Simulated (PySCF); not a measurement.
**What PySCF settings do for BeN**

Base input, run as `python input.py` with PySCF 2.14:

```python
from pyscf import gto, dft

mol = gto.M(
    atom='Be 0 0 0; N 0 0 1.615',
    basis='ano-rcc-vdzp',
    charge=0,
    spin=3,
    verbose=4,
)
mf = dft.UKS(mol, xc='camb3lyp')
mf = mf.sfx2c1e()
mf = mf.density_fit(auxbasis='def2-universal-jkfit')
mf.kernel()
mf.dip_moment()
print('orbital energies (hartree):', [e[max(0, n-3):n+3].round(4) for e, n in zip(mf.mo_energy, mol.nelec)])
```

Base result: E(SCF) = -69.331192 Eh, 9 cycles, ⟨S²⟩ = 3.755, μz(SCF) = -1.30 D. The bond length is a typed value, not an optimised one. No search for the lowest solution was made.

Wall time 2.6 s on one thread of a shared host.

Each row names what differs from the base; energies in brackets are changes from the base.

| change | result |
| --- | --- |
| electric field along z (a.u.): none → 0.001 | E(SCF) = -69.330694 Eh (+0.0136 eV), 9 cycles, ⟨S²⟩ = 3.755, μz(SCF) = -1.24 D |
| basis set: ano-rcc-vdzp → 6-31+g*; spin-free X2C: on → off | E(SCF) = -69.285998 Eh, 9 cycles, ⟨S²⟩ = 3.755, μz(SCF) = -1.57 D |
| functional: camb3lyp → blyp | E(SCF) = -69.353037 Eh, 8 cycles, ⟨S²⟩ = 3.753, μz(SCF) = -1.05 D |
| cycle limit: 50 → 8 | not converged: SCF after 8 cycles |
| functional: camb3lyp → m06 | E(SCF) = -69.327013 Eh, 9 cycles, ⟨S²⟩ = 3.756, μz(SCF) = -1.06 D |
| step after the SCF: none → gradient | E(SCF) = -69.331192 Eh (+0.0000 eV), 9 cycles, ⟨S²⟩ = 3.755, μz(SCF) = -1.30 D, gradient on the second atom -0.0015 Eh/bohr |
| functional: camb3lyp → revtpss | E(SCF) = -69.371501 Eh, 9 cycles, ⟨S²⟩ = 3.755, μz(SCF) = -1.02 D |
| SCF type: UKS → ROKS | E(SCF) = -69.329103 Eh (+0.0569 eV), 8 cycles, μz(SCF) = -1.30 D |
| convergence threshold: default → 0.001 [unsound on purpose] | E(SCF) = -69.331140 Eh (+0.0014 eV), 4 cycles, ⟨S²⟩ = 3.755, μz(SCF) = -1.27 D |
| electric field along z (a.u.): none → -0.01 | E(SCF) = -69.337511 Eh (-0.1720 eV), 9 cycles, ⟨S²⟩ = 3.754, μz(SCF) = -1.91 D |
| functional: camb3lyp → mn15 | E(SCF) = -69.303470 Eh, 10 cycles, ⟨S²⟩ = 3.751, μz(SCF) = -1.38 D |
| initial guess: minao → 1e [may be another electronic state] [ends in another solution than the base] | E(SCF) = -69.286614 Eh (+1.2130 eV), 12 cycles, ⟨S²⟩ = 3.755, μz(SCF) = -0.66 D |
| Cartesian functions: off → on | E(SCF) = -69.333917 Eh (-0.0741 eV), 9 cycles, ⟨S²⟩ = 3.755, μz(SCF) = -1.30 D |
| functional: camb3lyp → 0.5*hf+0.5*b88,lyp | E(SCF) = -69.346108 Eh, 9 cycles, ⟨S²⟩ = 3.756, μz(SCF) = -1.45 D |
| basis set: ano-rcc-vdzp → jorge-dzp-dkh | E(SCF) = -69.324303 Eh (+0.1875 eV), 9 cycles, ⟨S²⟩ = 3.755, μz(SCF) = -1.32 D |
| point-group symmetry: off → on | E(SCF) = -69.331192 Eh (+0.0000 eV), 9 cycles, ⟨S²⟩ = 3.755, μz(SCF) = -1.30 D |
| cycle limit: 50 → 3 [unsound on purpose] | not converged: SCF after 3 cycles |
| step after the SCF: none → polarizability | E(SCF) = -69.331192 Eh (+0.0000 eV), 9 cycles, ⟨S²⟩ = 3.755, μz(SCF) = -1.30 D, α(xx, yy, zz) = 27.7, 27.7, 24.7 bohr³ |
| spin (2S): 3 → 5 [a high spin state] | E(SCF) = -69.116321 Eh (+5.8469 eV), 8 cycles, ⟨S²⟩ = 8.753, μz(SCF) = 3.80 D |
| basis set: ano-rcc-vdzp → jorge-dzp; spin-free X2C: on → off | E(SCF) = -69.292094 Eh, 9 cycles, ⟨S²⟩ = 3.755, μz(SCF) = -1.32 D |
| level shift (hartree): none → 5 [unsound on purpose] | not converged: SCF after 50 cycles |
| functional: camb3lyp → hse [unsound on purpose] | stops with KeyError ("LibXCFunctional: name 'HSE' not found.") |

Task: Order these changes by how far they move the SCF energy from the base, largest first: (1) Cartesian functions: off → on; (2) SCF type: UKS → ROKS; (3) electric field along z (a.u.): none → -0.01; (4) initial guess: minao → 1e.

Result: (4) +1.2130 eV, (3) -0.1720 eV, (1) -0.0741 eV, (2) +0.0569 eV.
